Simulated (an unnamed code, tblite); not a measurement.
Forces on Cu(py)(OtBu) (C9H14CuNO) at its PBE-D4/def2-SVP geometry. The state is a singlet with charge 0.

The xTB rows come from tblite. Single mean-field runs in def2-TZVP are fitted with def2-universal-jkfit. The restricted singlet is unstable towards broken spin symmetry in Hartree–Fock (as tested in another run); at PBE-D4/def2-TZVP, r2SCAN-D4/def2-TZVP this wasn't settled.

GFN2-xTB (tblite), largest force 0.73 eV/Å:

```xyz
26
positions Å, forces eV/Å
Cu    0.474   -0.089   -0.516    0.124   -0.051   -0.093
N    -0.133    1.295   -1.606   -0.151    0.329   -0.251
C    -1.180    2.081   -1.229    0.193    0.029   -0.324
C    -1.659    3.128   -2.019    0.162   -0.186    0.024
C    -1.046    3.391   -3.256    0.061   -0.121    0.096
C     0.034    2.582   -3.649   -0.048   -0.114    0.230
C     0.459    1.553   -2.807   -0.285    0.172    0.156
H    -1.637    1.846   -0.255    0.273    0.182   -0.636
H    -2.509    3.728   -1.661    0.562   -0.371   -0.270
H    -1.403    4.209   -3.899    0.224   -0.517    0.402
H     0.551    2.742   -4.606   -0.366   -0.069    0.615
H     1.301    0.900   -3.084   -0.551    0.433    0.174
O     1.156   -1.440    0.438   -0.428    0.243    0.234
C     0.625   -1.829    1.680    0.199   -0.100   -0.105
C    -0.825   -2.332    1.507   -0.541   -0.148   -0.094
C     1.513   -2.973    2.212    0.324   -0.406    0.168
C     0.648   -0.647    2.673   -0.012    0.463    0.326
H    -1.265   -2.710    2.454    0.395    0.261   -0.560
H    -1.464   -1.502    1.132    0.364   -0.482    0.207
H    -0.851   -3.146    0.754    0.039    0.481    0.468
H     1.513   -3.813    1.489   -0.019    0.537    0.434
H     1.168   -3.352    3.197    0.147    0.297   -0.614
H     2.558   -2.617    2.315   -0.659   -0.195   -0.070
H    -0.001    0.172    2.292    0.383   -0.463    0.221
H     1.681   -0.249    2.757   -0.613   -0.267   -0.048
H     0.293   -0.928    3.687    0.226    0.062   -0.693
```

PBE-D4/def2-TZVP (unnamed code), largest force 0.38 eV/Å:

```
Cu 0.003 0.008 -0.016
N -0.031 0.089 -0.075
C -0.070 0.090 -0.037
C 0.047 -0.026 -0.042
C 0.040 -0.064 0.047
C -0.053 0.016 0.052
C -0.017 0.077 -0.092
H 0.174 0.059 -0.322
H 0.274 -0.188 -0.118
H 0.106 -0.241 0.183
H -0.168 -0.041 0.295
H -0.289 0.208 0.119
O 0.067 0.051 -0.149
C -0.142 -0.066 0.273
C -0.182 -0.064 -0.059
C 0.149 -0.136 0.004
C 0.025 0.171 0.102
H 0.134 0.104 -0.230
H 0.170 -0.218 0.106
H 0.011 0.214 0.213
H -0.013 0.220 0.198
H 0.071 0.117 -0.258
H -0.282 -0.089 -0.014
H 0.167 -0.222 0.103
H -0.278 -0.117 -0.016
H 0.086 0.047 -0.268
```

r2SCAN-D4/def2-TZVP (unnamed code), largest force 0.61 eV/Å:

```
Cu 0.040 -0.063 0.035
N -0.102 0.246 -0.195
C 0.012 0.062 -0.115
C 0.084 -0.053 -0.058
C 0.071 -0.136 0.105
C -0.076 0.008 0.096
C -0.097 0.100 -0.011
H 0.280 0.098 -0.528
H 0.462 -0.322 -0.198
H 0.184 -0.421 0.324
H -0.283 -0.076 0.508
H -0.471 0.340 0.193
O -0.152 0.164 -0.010
C -0.072 -0.054 0.158
C -0.238 -0.087 -0.088
C 0.197 -0.194 0.028
C 0.040 0.231 0.129
H 0.228 0.184 -0.411
H 0.294 -0.366 0.176
H 0.028 0.378 0.360
H -0.020 0.399 0.337
H 0.131 0.196 -0.448
H -0.499 -0.150 -0.041
H 0.284 -0.376 0.169
H -0.479 -0.202 -0.042
H 0.152 0.094 -0.472
```

Wall times with 26 atoms in the input: PBE-D4/def2-TZVP single point in the unnamed code, 13 s on one NVIDIA H100 GPU, with 2 threads; r2SCAN-D4/def2-TZVP single point in the unnamed code, 14 s on one NVIDIA H100 GPU, with 2 threads. They ran on 2 threads of AMD EPYC 7R13, plus one NVIDIA H100 GPU. The times give a sense of scale, and aren't a controlled comparison. The hosts and some GPUs were shared with other jobs. The unnamed code was a development build.
